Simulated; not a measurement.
Values are calculated unless marked as measured or tabulated.
Eu2+, 61 electrons, occupied as [Kr] 4d10 4f7.25 5s1.75 5p6 (fractional occupations, a model configuration). Code: a radial shooting solver on a logarithmic mesh with Libxc functionals. Model: scalar-relativistic Kohn-Sham, r2SCAN, spin-unpolarised, spherical densities, finite nucleus; meta-GGA in the generalised Kohn-Sham scheme; Fermi nuclear charge, rms radius 5.1115 fm.

Unscreened Slater integrals over Kohn-Sham orbitals (hartree). Empty in this configuration: 5d.

\begin{tabular}{lr}
integral & value \\ \hline
F0(4f,4f) & 0.98294 \\
F2(4f,4f) & 0.45002 \\
F4(4f,4f) & 0.27916 \\
F6(4f,4f) & 0.19996 \\
F0(4f,5p) & 0.65600 \\
F2(4f,5p) & 0.23536 \\
G2(4f,5p) & 0.13650 \\
G4(4f,5p) & 0.10210 \\
F0(4f,5s) & 0.73531 \\
G3(4f,5s) & 0.15230 \\
F0(4f,4d) & 1.1423 \\
F2(4f,4d) & 0.53243 \\
F4(4f,4d) & 0.33679 \\
G1(4f,4d) & 0.62495 \\
G3(4f,4d) & 0.38945 \\
G5(4f,4d) & 0.27454 \\
F0(4f,5d) & 0.46597 \\
F2(4f,5d) & 0.12158 \\
F4(4f,5d) & 0.061408 \\
G1(4f,5d) & 0.070805 \\
G3(4f,5d) & 0.052676 \\
G5(4f,5d) & 0.039018 \\
F0(5p,5p) & 0.55754 \\
F2(5p,5p) & 0.30077 \\
F0(5p,5s) & 0.59686 \\
G1(5p,5s) & 0.39936 \\
F0(5p,4d) & 0.69984 \\
F2(5p,4d) & 0.19098 \\
G1(5p,4d) & 0.052497 \\
G3(5p,4d) & 0.050941 \\
F0(5p,5d) & 0.43046 \\
F2(5p,5d) & 0.20188 \\
G1(5p,5d) & 0.23241 \\
G3(5p,5d) & 0.14278 \\
F0(5s,5s) & 0.64845 \\
F0(5s,4d) & 0.79661 \\
G2(5s,4d) & 0.082488 \\
F0(5s,5d) & 0.44599 \\
G2(5s,5d) & 0.14338 \\
F0(4d,4d) & 1.3749 \\
F2(4d,4d) & 0.69956 \\
F4(4d,4d) & 0.46792 \\
F0(4d,5d) & 0.48259 \\
F2(4d,5d) & 0.083821 \\
F4(4d,5d) & 0.033286 \\
G0(4d,5d) & 0.017330 \\
G2(4d,5d) & 0.020559 \\
G4(4d,5d) & 0.016858 \\
F0(5d,5d) & 0.36525 \\
F2(5d,5d) & 0.18795 \\
F4(5d,5d) & 0.12304 \\
\end{tabular}

Derived for the open shells (J is the average intra-shell exchange parameter used in DFT+U). 4f: F4/F2 = 0.620, F6/F2 = 0.444, J = (286 F2 + 195 F4 + 250 F6)/6435 = 0.03623 hartree.

Time and hardware: the run behind this needed 0.13 s on one thread (processor not recorded).
